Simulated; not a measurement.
A further run on C₁₄H₂₀, a nanocrystal cut from cubic diamond.

```yaml
crystal:
  periodic: [false, false, false]
  atoms:
    - {symbol: C, position_ang: [0.450765, -2.228677, 0.451054]}
    - {symbol: C, position_ang: [-1.345014, 1.348146, -1.343124]}
    - {symbol: C, position_ang: [0.433345, -0.434844, -1.342463]}
    - {symbol: C, position_ang: [-1.341926, -0.433913, 0.436204]}
    - {symbol: C, position_ang: [0.454738, -0.455487, 2.226842]}
    - {symbol: C, position_ang: [0.437297, 1.340887, 0.435902]}
    - {symbol: C, position_ang: [2.227482, -0.456222, 0.450697]}
    - {symbol: C, position_ang: [-2.227543, 0.456346, -0.450646]}
    - {symbol: C, position_ang: [-0.437431, -1.340971, -0.435840]}
    - {symbol: C, position_ang: [1.345020, -1.348192, 1.343052]}
    - {symbol: C, position_ang: [-0.454673, 0.455433, -2.226873]}
    - {symbol: C, position_ang: [-0.450712, 2.228578, -0.451152]}
    - {symbol: C, position_ang: [1.341793, 0.433895, -0.436183]}
    - {symbol: C, position_ang: [-0.433449, 0.434745, 1.342528]}
    - {symbol: H, position_ang: [1.077529, -2.891816, -0.184029]}
    - {symbol: H, position_ang: [-0.183428, -2.891066, 1.079515]}
    - {symbol: H, position_ang: [-1.986333, 1.990955, -1.983550]}
    - {symbol: H, position_ang: [1.075384, -1.078619, -1.984668]}
    - {symbol: H, position_ang: [-1.983323, -1.076979, 1.079744]}
    - {symbol: H, position_ang: [-0.179330, -1.083500, 2.889776]}
    - {symbol: H, position_ang: [1.084433, 0.177174, 2.889515]}
    - {symbol: H, position_ang: [1.082134, 1.980766, 1.079210]}
    - {symbol: H, position_ang: [2.889138, -1.084629, -0.184315]}
    - {symbol: H, position_ang: [2.891419, 0.176605, 1.078897]}
    - {symbol: H, position_ang: [-2.891820, -0.176262, -1.078705]}
    - {symbol: H, position_ang: [-2.888872, 1.084999, 0.184473]}
    - {symbol: H, position_ang: [-1.082284, -1.980840, -1.079138]}
    - {symbol: H, position_ang: [1.986388, -1.990968, 1.983467]}
    - {symbol: H, position_ang: [-1.084298, -0.177111, -2.889722]}
    - {symbol: H, position_ang: [0.179571, 1.083422, -2.889673]}
    - {symbol: H, position_ang: [0.183731, 2.890707, -1.079624]}
    - {symbol: H, position_ang: [-1.077418, 2.891960, 0.183722]}
    - {symbol: H, position_ang: [1.983061, 1.077049, -1.079777]}
    - {symbol: H, position_ang: [-1.075406, 1.078450, 1.984875]}
basis:
  gaussian: {orbitals: STO-3G, nuclear_model: gaussian}
hamiltonian: {xc: {name: RPBE}}
accuracy: high
scf: {lower_state_search: off}
```

```sh
$ dft run in.yaml --threads 2 --pin off --events-out ev --progress --plain --max-ram 32768MiB --backend cuda --devices 0, --max-vram 18GiB
```

Shortened log:

```
Functional definition: RPBE
2483 factors; integrals over basis functions are off by at most 3.4e-9 eV
mean field evaluation 1: about -14672.6616 eV, gradient 8.2e0 eV
mean field evaluation 2: about -14672.5933 eV, gradient 8.4e0 eV
mean field evaluation 4: about -14672.7941 eV, gradient 1.8e-1 eV
mean field evaluation 8: about -14672.3780 eV, gradient 6.0e-3 eV
mean field evaluation 16: about -14672.3780 eV, gradient 6.7e-8 eV
mean field -14672.37796988 eV, -539.1999450981 hartree, gradient 6.8e-8 eV, S^2 0.000000; 0 other end points of the search recorded, 0 dependent functions left out
reference -14672.37797369 eV, -539.1999452379 hartree; 52, 52 occupied and 38, 38 virtual orbitals, 2483 factors
Total energy: -14672.37797369 eV, -539.1999452379 hartree
Checks for a lower state left out: stability, starts, cluster_reference, orbital_swaps, neighbouring_geometries, increment
```

It took 8.5 s on 2 threads of AMD EPYC 7R13 on a shared host and a share (18 GiB) of an NVIDIA H100 80GB HBM3, peak host memory 0.83 GiB.
